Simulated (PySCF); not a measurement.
BrCs, singlet, geometry from GFN2-xTB (such geometries of metal compounds can be far from the true shape) (core potentials on Cs); M062X/def2-TZVP, IEF-PCM(dichloromethane) (PySCF).

Here is a job for PySCF.
```python
from pyscf import gto, scf, dft, solvent

mol = gto.M(
    atom='''
Cs   -0.00000000   -0.00000000   -1.19249768
Br    0.00000000    0.00000000    1.87392493
''',
    basis='def2-tzvp',
    ecp={'Cs': 'def2-tzvp'},
    verbose=4,
)

mf = dft.RKS(mol)
mf.xc = 'm062x'
mf = mf.PCM()
mf.with_solvent.method = 'IEF-PCM'
mf.with_solvent.eps = 8.93
mf.with_solvent.vdw_scale = 1.0
mf.kernel()
```

**Question.** What does PySCF print? Leave out banner, timings and long lists.

**Answer.** 
```
PySCF version 2.14.0

[INPUT] verbose = 4
[INPUT] num. atoms = 2
[INPUT] num. electrons = 44
[INPUT] charge = 0
[INPUT] spin (= nelec alpha-beta = 2S) = 0
[INPUT] symmetry False subgroup None
[INPUT] Mole.unit = angstrom
[INPUT] Symbol           X                Y                Z      unit          X                Y                Z       unit  Magmom
[INPUT]  1 Cs     0.000000000000   0.000000000000  -1.192497680000 AA    0.000000000000   0.000000000000  -2.253494019379 Bohr   0.0
[INPUT]  2 Br     0.000000000000   0.000000000000   1.873924930000 AA    0.000000000000   0.000000000000   3.541204895695 Bohr   0.0

nuclear repulsion = 54.3600288154019
number of shells = 27
number of NR pGTOs = 143
number of NR cGTOs = 77
basis = def2-tzvp
ecp = {'Cs': 'def2-tzvp'}

******** <class 'pyscf.solvent._attach_solvent.PCMRKS'> ********
method = PCMRKS
initial guess = minao
damping factor = 0
level_shift factor = 0
DIIS = <class 'pyscf.scf.diis.CDIIS'>
diis_start_cycle = 1
diis_space = 8
diis_damp = 0
SCF conv_tol = 1e-09
SCF conv_tol_grad = None
SCF max_cycles = 50
direct_scf = True
direct_scf_tol = 1e-13
XC library pyscf.dft.libxc version 7.1.2
    S. Lehtola, C. Steigemann, M. J. T. Oliveira, and M. A. L. Marques,  SoftwareX 7, 1–5 (2018)
XC functionals = m062x
    Y. Zhao and D. G. Truhlar,  Theor. Chem. Acc. 120, 215 (2008)
    Y. Zhao and D. G. Truhlar,  Theor. Chem. Acc. 120, 215 (2008)
radial grids:
    Treutler-Ahlrichs [JCP 102, 346 (1995); DOI:10.1063/1.469408] (M4) radial grids

becke partition: Becke, JCP 88, 2547 (1988); DOI:10.1063/1.454033
pruning grids: <function nwchem_prune>
grids dens level: 3
symmetrized grids: False
atomic radii adjust function: <function treutler_atomic_radii_adjust>
small_rho_cutoff = 0
******** <class 'pyscf.solvent.pcm.PCM'> (In testing) ********

WARN: PCM is an experimental feature. It is still in testing.
Features and APIs may be changed in the future.

lebedev_order = 29 (302 grids per sphere)
eps = 8.93
frozen = False
Set gradient conv threshold to 3.16228e-05
Initial guess from minao.
tot grids = 44136
PCM E_diel = -0.027855175443979
Solvent Energy = -0.027855175443979
init E= -2589.87991381897
  HOMO = -0.380299013004613  LUMO = -0.109488455963284  gap/eV = 7.36913
PCM E_diel = -0.0300870133756567
Solvent Energy = -0.0300870133756567
cycle= 1 E= -2594.36692003511  delta_E= -4.49  |g|= 0.311  |ddm|= 1.98
  HOMO = -0.244955760995759  LUMO = -0.0191312160996624  gap/eV = 6.14500
PCM E_diel = -0.0301033065620503
Solvent Energy = -0.0301033065620503
cycle= 2 E= -2594.39412553521  delta_E= -0.0272  |g|= 0.174  |ddm|= 0.858
  HOMO = -0.304494650544949  LUMO = -0.0234808323591622  gap/eV = 7.64678
PCM E_diel = -0.0313267685596095
Solvent Energy = -0.0313267685596095
cycle= 3 E= -2594.40226596482  delta_E= -0.00814  |g|= 0.052  |ddm|= 0.237
  HOMO = -0.304018497144434  LUMO = -0.0240872488392796  gap/eV = 7.61732
PCM E_diel = -0.0312474532452678
Solvent Energy = -0.0312474532452678
cycle= 4 E= -2594.40252298004  delta_E= -0.000257  |g|= 0.00494  |ddm|= 0.0332
  HOMO = -0.304556579523279  LUMO = -0.0241882734683543  gap/eV = 7.62921
PCM E_diel = -0.0314092559045512
Solvent Energy = -0.0314092559045512
cycle= 5 E= -2594.4025305174  delta_E= -7.54e-06  |g|= 0.00145  |ddm|= 0.00895
  HOMO = -0.304562637104452  LUMO = -0.0241826153955991  gap/eV = 7.62953
PCM E_diel = -0.031438176449721
Solvent Energy = -0.031438176449721
cycle= 6 E= -2594.40253135923  delta_E= -8.42e-07  |g|= 0.000382  |ddm|= 0.00301
  HOMO = -0.304625438495469  LUMO = -0.024190611692422  gap/eV = 7.63102
PCM E_diel = -0.0314598069140482
Solvent Energy = -0.0314598069140482
cycle= 7 E= -2594.40253145776  delta_E= -9.85e-08  |g|= 6.75e-05  |ddm|= 0.00124
  HOMO = -0.304618062880736  LUMO = -0.024193588398969  gap/eV = 7.63074
PCM E_diel = -0.0314615650639952
Solvent Energy = -0.0314615650639952
cycle= 8 E= -2594.4025314604  delta_E= -2.63e-09  |g|= 6.37e-06  |ddm|= 0.000194
  HOMO = -0.304617724884814  LUMO = -0.0241936640223308  gap/eV = 7.63073
PCM E_diel = -0.0314617110892629
Solvent Energy = -0.0314617110892629
cycle= 9 E= -2594.40253146044  delta_E= -4.5e-11  |g|= 6.13e-07  |ddm|= 2.64e-05
  HOMO = -0.304617741668867  LUMO = -0.0241936966369387  gap/eV = 7.63073
PCM E_diel = -0.0314617065770554
Solvent Energy = -0.0314617065770554
Extra cycle  E= -2594.40253146044  delta_E= 4.55e-12  |g|= 1.76e-07  |ddm|= 1.92e-06
converged SCF energy = -2594.40253146044
```
